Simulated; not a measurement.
Results of a calculation; reference values are marked as such.
All-electron atom: Cf55+ in [Kr] 4d7.

Level of theory: non-relativistic Kohn-Sham, LB94 model potential, spin-polarised, spherical densities, point nucleus; open shells are filled with parallel spins first (spin-orbit coupling, left out, can overturn this in heavy ions); relativity is left out, which matters for an element this heavy (a radial shooting solver on a logarithmic mesh with Libxc functionals).

Energy parts (Ry):
kinetic: 55196.9687
electron-nucleus: -120776.3474
Hartree: 11147.9842
(The LB94 potential has no energy functional, so no total or exchange-correlation energy is given.)

Orbitals (lengths in bohr, moments of r in powers of bohr; r(90%) holds 90 % of the orbital's charge):
orbital  occ.  eigenvalue (Ry)  r(90%)
1s down     1        -8650.903  0.0274
1s up       1        -8650.883  0.0274
2s up       1        -1697.143  0.0984
2s down     1        -1696.957  0.0984
2p up       3        -1652.820  0.0872
2p down     3        -1652.721  0.0872
3s down     1        -589.0880   0.228
3s up       1        -589.0750   0.228
3p up       3        -567.7479   0.220
3p down     3        -567.6996   0.220
3d up       5        -528.2344   0.197
3d down     5        -528.0291   0.197
4s up       1        -280.1098   0.435
4s down     1        -279.5261   0.435
4p up       3        -270.1252   0.432
4p down     3        -269.5516   0.432
4d up       5        -252.2026   0.422
4d down     2        -251.6961   0.422

The highest occupied level is 4d down at -3424.5 eV. Spin moment in Bohr magnetons: 3.

Run time: the calculation behind this needed 0.18 s (wall time) on one thread (processor not recorded).
